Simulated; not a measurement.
The numbers below are computed, except where a source is named.
Question: The mean radii <r> (bohr) of the occupied orbitals of an atom or ion are listed with their occupations. Code: a radial shooting solver on a logarithmic mesh with Libxc functionals. Model: Dirac Kohn-Sham, PBE, spin-unpolarised, spherical densities, finite nucleus; Fermi nuclear charge, rms radius of each element as measured or else 0.836 A^(1/3) + 0.57 fm.

| orbital | occ. | <r> |
|---|---|---|
| 1s1/2 | 2 | 0.01433 |
| 2s1/2 | 2 | 0.05937 |
| 2p1/2 | 2 | 0.04825 |
| 2p3/2 | 4 | 0.05802 |
| 3s1/2 | 2 | 0.1522 |
| 3p1/2 | 2 | 0.1429 |
| 3p3/2 | 4 | 0.1595 |
| 3d3/2 | 4 | 0.1374 |
| 3d5/2 | 6 | 0.1423 |
| 4s1/2 | 2 | 0.3027 |
| 4p1/2 | 2 | 0.2973 |
| 4p3/2 | 1 | 0.3208 |

Name the element and its charge. Open shells, if any, fill j = l - 1/2 first.

Answer: Z = 89, actinium, charge +56: Ac56+ in [Ar] 3d10 4s2 4p3. The 1s radius gives Z: for a bare nucleus <r> = (2 gamma + 1)/(2Z) with gamma = sqrt(1 - (Z/c)^2), 0.01416 bohr for Z = 89, and screening makes it slightly larger (0.01433 here). The occupations add up to 33, and the charge is Z minus that.

Cost: the run behind this took 0.09 s on one thread (processor not recorded).
